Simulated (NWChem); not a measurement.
```
        SMILES         formula  geometry optimised at
-  -----------  --------------  ---------------------
A  [Br][Pb][I]  PbIBr, singlet          PBE0/def2-SVP
B  [F][Pb][Br]  PbBrF, singlet          PBE0/def2-SVP
C    [Br][PbH]  PbHBr, singlet          PBE0/def2-SVP
D       CB(O)C          C2H7BO          PBE0/def2-SVP
```

Rank by vertical ionisation energy (ΔSCF), lowest first, as NWChem gives it at B3LYP/def2-SVP; def2 core potentials past Kr. Flexible species stand in one conformer each, which need not be the lowest.

C (9.02 eV), A (9.23 eV), B (10.11 eV), D (10.56 eV)
